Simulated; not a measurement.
Task: Name a neutral molecule of Br, C, N, Si and H with LUMO energy (PBE/def2-TZVPP) between -2.70 and -2.40 eV and zero-point energy (PBE0-D4/def2-TZVP) between 117 and 133 kJ/mol (PBE0-D4/def2-TZVP geometry).

Result: `C=N[SiH2]Br` (-2.53 eV, 128.7 kJ/mol). Other molecules can fit too; these were computed, each in one conformer that needn't be the lowest.

Wall time of a run on this molecule: PBE0-D4/def2-TZVP vibrational analysis, 72 s. It ran on 4 threads of Arm Neoverse V2. Shared host; development build.
